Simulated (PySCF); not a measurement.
# 17O chemical shifts

PySCF 2.14 calculation with GFN2-xTB structure and shieldings: GIAO PBE0/pcSseg-1; equivalent nuclei averaged, relativity neglected, one computed conformer, no solvent model.

Shieldings were converted by a linear fit to measured shifts: 17O: δ = 266.70 − 0.911σ (rms 10.7 ppm, 155 shifts, 12.2 ppm with the 3 outliers that the fit left out vs liquid water, solution or neat liquid). A few per cent of atoms miss by over 2 rms, more outside the fitted compound classes.

Problem. Give the 17O shifts of `Cc1occp1`, `Cc1cc(=O)cco1`.

Solution. 
```tsv
compound	environment	δ (ppm)
Cc1occp1	aromatic ring oxygen	289.0
[CH3:1][c:2]1[cH:3][c:4](=[O:5])[cH:6][cH:7][o:8]1	O5: carbonyl oxygen	459.6
[CH3:1][c:2]1[cH:3][c:4](=[O:5])[cH:6][cH:7][o:8]1	O8: ring oxygen	175.2
```

Problem. Match the shifts 510.8, 311.3, 163.2, 30.6 ppm to `CC/C(Cl)=C/S(C)(=O)=O`, `C[C@H](O)C1CC1`, `CC=C=O`, `CC(C)C[C@H](C)C(=O)Cl`.

Solution. 510.8: CC(C)C[C@H](C)C(=O)Cl (carbonyl oxygen); 311.3: CC=C=O (carbonyl oxygen); 163.2: CC/C(Cl)=C/S(C)(=O)=O (S=O oxygen); 30.6: C[C@H](O)C1CC1 (alcohol oxygen).

Run times: 6 timed runs behind this (PBE0/pcSseg-1 NMR shielding; inputs of 8 to 22 atoms) took 3.6 s to 2.6 min of wall time each (median 16 s), on one thread of various AMD EPYC and Arm Neoverse processors (where recorded). Some hosts were shared with other jobs, which can slow a run.
